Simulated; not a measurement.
Consider the hydrogenolysis of a B–Si bond: `CB(O)[SiH3]` + H₂ → `CBO` + SiH₄.

Isolated molecules relaxed with PBE0-D4/def2-TZVP; ΔE leaves out vibrations. CCSD(T)/CBS is the MP2 limit (def2-TZVPP, def2-QZVPP) plus CCSD(T) − MP2 in def2-TZVPP, frozen cores. This one scheme is used for every species. DFT in def2-TZVPP. Each species was taken in one conformer, which may not be the lowest.

| level | ΔE (kJ/mol) |
| --- | --- |
| r2SCAN-D4 | -38.5 |
| r2SCANh-D4 | -40.6 |
| CAM-B3LYP-D4 | -50.8 |
| ωB97X-V | -45.7 |
| B2PLYP | -52.3 |
| PBE-QIDH | -46.7 |
| PBE | -36.6 |
| MP2/def2-TZVPP | -46.9 |

(1) What does CCSD(T)/CBS give? (Estimate.)

Largest T1 diagnostic among the species: 0.013.

Answers

(1) Computed: -44.0 kJ/mol. The listed levels differ from it by 5.5, 3.4, -6.8, -1.7, -8.3, -2.7, 7.4, -2.9 kJ/mol.

At CCSD(T), def2-SVP lies −11.2 kJ/mol from the extrapolated value and def2-TZVPP −2.5 kJ/mol. From PBE to PBE0 (25 % exact exchange), in def2-TZVPP and without D4, ΔE moves by −6.9 kJ/mol. Leaving LDA and LC-ωPBE aside and taking each functional with its dispersion term where it has one, the values, not all of them listed here, spread over 26.3 kJ/mol, from BHLYP-D4 to revPBE-D4. LDA lies +4.7 kJ/mol from PBE without D4.

CCSD(T)/CBS has its own doubt, a few kJ/mol and more with outer-core shells, so smaller differences from it don't rank the levels.

Wall times of runs on species here (2 to 11 atoms): PBE0-D4/def2-TZVPP single point (4 runs), 0.05 to 3.8 s each; CCSD(T)/def2-SVP single point (4 runs), 0.1 to 5.5 s each; LC-wPBE/def2-TZVPP single point, 3.8 s; PBE0-D4/def2-TZVP vibrational analysis (4 runs), 0.15 s to 3.1 min each. They ran on 2 threads of Intel Xeon Platinum 8259CL (where recorded). Some hosts were shared, so the times are rough. The program was a development build.
